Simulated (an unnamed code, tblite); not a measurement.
Monolayer molecule family: gap (eV) at several levels, gas phase, relaxed structures; the unnamed code, xTB through tblite. Core potentials for Au in the def2 sets, no spin–orbit coupling. A dash marks a value that wasn't run or was left out as unsound. The structures are stationary points that may keep the symmetry of their start. Remarks come from the PBE and PBE0 runs and from stability tests at other levels; not every state was tested.

```json
{"species": "C=CCCCCCCCC", "state": "singlet", "geometry": "PBE-D4/def2-SVP", "GFN1-xTB": "5.11", "GFN2-xTB": "5.13", "PBE-D4/def2-SVP": "5.50", "PBE0-D4/def2-SVP": "7.70", "PBE0-D4/def2-TZVP": "7.52", "remarks": "–"}
{"species": "C=CCCCCCCCCCO", "state": "singlet", "geometry": "r2SCAN-D4/def2-SVP", "GFN1-xTB": "5.16", "GFN2-xTB": "5.17", "PBE-D4/def2-SVP": "5.30", "PBE0-D4/def2-SVP": "7.82", "PBE0-D4/def2-TZVP": "7.64", "remarks": "–"}
{"species": "C=CCCCCCCCCC[Si](Cl)(Cl)Cl", "state": "singlet", "geometry": "PBE-D4/def2-SVP", "GFN1-xTB": "5.11", "GFN2-xTB": "5.13", "PBE-D4/def2-SVP": "5.46", "PBE0-D4/def2-SVP": "7.61", "PBE0-D4/def2-TZVP": "7.28", "remarks": "–"}
{"species": "[C-]#[N+]CCCCCCCCCC=C", "state": "singlet", "geometry": "PBE-D4/def2-SVP", "GFN1-xTB": "4.44", "GFN2-xTB": "4.84", "PBE-D4/def2-SVP": "5.61", "PBE0-D4/def2-SVP": "7.83", "PBE0-D4/def2-TZVP": "7.66", "remarks": "–"}
{"species": "CCCCCCCC[Si](C)(C)Cl", "state": "singlet", "geometry": "PBE-D4/def2-SVP", "GFN1-xTB": "7.15", "GFN2-xTB": "6.18", "PBE-D4/def2-SVP": "7.15", "PBE0-D4/def2-SVP": "9.32", "PBE0-D4/def2-TZVP": "8.77", "remarks": "–"}
{"species": "FC(F)(F)C(F)(F)C(F)(F)C(F)(F)C(F)(F)C(F)(F)C(F)(F)C(F)(F)C(F)(F)C(F)(F)CC[S][Au]", "state": "singlet", "geometry": "PBE-D4/def2-SVP", "GFN1-xTB": "2.16", "GFN2-xTB": "2.86", "PBE-D4/def2-SVP": "1.44", "PBE0-D4/def2-SVP": "3.40", "PBE0-D4/def2-TZVP": "–", "remarks": "–"}
{"species": "CCCCCCCCCC[S][Cu]", "state": "singlet", "geometry": "r2SCAN-D4/def2-SVP", "GFN1-xTB": "2.98", "GFN2-xTB": "3.81", "PBE-D4/def2-SVP": "1.46", "PBE0-D4/def2-SVP": "3.50", "PBE0-D4/def2-TZVP": "3.47", "remarks": "–"}
{"species": "CCCCCCCC[Si](O)(O)O", "state": "singlet", "geometry": "PBE-D4/def2-SVP", "GFN1-xTB": "7.61", "GFN2-xTB": "7.80", "PBE-D4/def2-SVP": "6.67", "PBE0-D4/def2-SVP": "9.11", "PBE0-D4/def2-TZVP": "8.63", "remarks": "–"}
{"species": "[Au][S]CCCCc1ccc(-c2ccc(-c3cccs3)s2)s1", "state": "singlet", "geometry": "r2SCAN-D4/def2-SVP", "GFN1-xTB": "1.72", "GFN2-xTB": "1.83", "PBE-D4/def2-SVP": "0.90", "PBE0-D4/def2-SVP": "2.54", "PBE0-D4/def2-TZVP": "2.43", "remarks": "restricted SCF unstable in HF"}
{"species": "O=P(O)(O)C12CC3CC(CC(C3)C1)C2", "state": "singlet", "geometry": "PBE-D4/def2-SVP", "GFN1-xTB": "7.40", "GFN2-xTB": "8.83", "PBE-D4/def2-SVP": "6.29", "PBE0-D4/def2-SVP": "8.65", "PBE0-D4/def2-TZVP": "8.21", "remarks": "–"}
```

(1) Estimate the column for PBE-D4/def2-TZVP.

(1) C=CCCCCCCCC 5.38; C=CCCCCCCCCCO 5.42; C=CCCCCCCCCC[Si](Cl)(Cl)Cl 5.16; [C-]#[N+]CCCCCCCCCC=C 5.50; CCCCCCCC[Si](C)(C)Cl 6.71; CCCCCCCCCC[S][Cu] 1.51; CCCCCCCC[Si](O)(O)O 6.34; [Au][S]CCCCc1ccc(-c2ccc(-c3cccs3)s2)s1 0.82; O=P(O)(O)C12CC3CC(CC(C3)C1)C2 6.01.

Over the 9 species that have every level, the mean is 5.19 at GFN1-xTB, 5.41 at GFN2-xTB, 4.93 at PBE-D4/def2-SVP, 4.76 at PBE-D4/def2-TZVP, 7.12 at PBE0-D4/def2-SVP, 6.84 at PBE0-D4/def2-TZVP. Orbital gaps grow with the share of exact exchange and aren't one observable across functionals.

Run times, on various AMD EPYC, Arm Neoverse and Intel Xeon processors: PBE-D4/def2-SVP single point in the unnamed code (29 runs, 30 to 39 atoms), 2.8 to 77 s each on 2 to 4 threads, plus one NVIDIA H100 GPU for 6 of the runs; PBE0-D4/def2-TZVP single point in the unnamed code (18 runs, 30 to 36 atoms), 4.8 s to 2 min each on 2 to 4 threads, plus one NVIDIA H100 GPU for 8 of the runs; r2SCAN-D4/def2-SVP relaxation in the unnamed code (3 runs, 33 to 36 atoms), 45 s to 2.3 min each on 2 to 4 threads, plus one NVIDIA H100 GPU for one of the runs. This isn't a like-for-like benchmark. The hosts and some GPUs were shared with other jobs. The unnamed code was a development build.
